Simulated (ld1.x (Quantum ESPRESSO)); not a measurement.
Configuration tests for nickel (Ni) (RRKJ)

* Element: nickel (Ni)
* Generator: ld1.x (Quantum ESPRESSO) 7.5
* Type: norm-conserving RRKJ (Kleinman–Bylander form)
* Functional: PBE
* Relativity: scalar-relativistic
* Frozen core: [Ar]
* Valence charge: 10
* Reference configuration: 3d8.5 4s1.5 4p0
* Partial waves: 4s (bound): rc 2.25 bohr; 4p (bound, empty): rc 3.55 bohr; 3d (bound): rc 0.85 bohr
* Local potential: all-electron potential smoothed inside 0.85 bohr (lloc = -2)
* Core correction: Bessel-smoothed model core inside 0.75 bohr
* rho0: 0.01

Energies are relative to the spin-unpolarised reference configuration 3d8.5 4s1.5 4p0; without spin polarisation the order of configurations can differ from experiment. Not all tests gave a result: 1 of 7 tests not solved or not reliable. Left out of the table: 3d7 4s2 4p1 (solver errors, printed error -3.3 eV).

```csv
valence configuration,charge,ΔE all-electron (eV),error AE − PS (meV)
3d8 4s2 4p0,0,1.183,-32
3d8 4s1 4p0,+1,10.505,-14
3d8 4s0 4p0,+2,27.856,-20
3d8 4s0 4p2,0,10.685,+55
3d8 4s0 4p1,+1,16.190,+131
3d8 4s1.5 4p0,+0.5,4.900,-22
```

Note: ghost state, extra bound levels that the all-electron valence spectrum of the same l lacks: s at -76.4 eV. A true bound ghost makes a file unfit for plane-wave use.

The calculation behind this needed 1.2 s of wall time on one thread (processor not recorded).
